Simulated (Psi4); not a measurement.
selenium dioxide (O2Se), singlet, geometry from GFN2-xTB.

Here is a job for Psi4.
```
memory 2 GB

molecule mol {
0 1
  O    -1.308581    0.550192    0.031692
  Se    0.014599   -0.288555   -0.024170
  O     1.246535    0.676168    0.071032
}

set basis def2-tzvp
set reference rks

energy('wb97x')
print_variables()
```

**Question.** Estimate the dipole moment that WB97X/def2-TZVP (Psi4 1.11) returns for this input.

**Answer.** 3.14 D

**Question.** Give the nuclear repulsion energy at the level WB97X/def2-TZVP.

**Answer.** 196.8741 Eh

**Question.** What number of basis functions does WB97X/def2-TZVP give?

**Answer.** 110

**Question.** What total energy does WB97X/def2-TZVP give?

**Answer.** -2551.989624 Ha
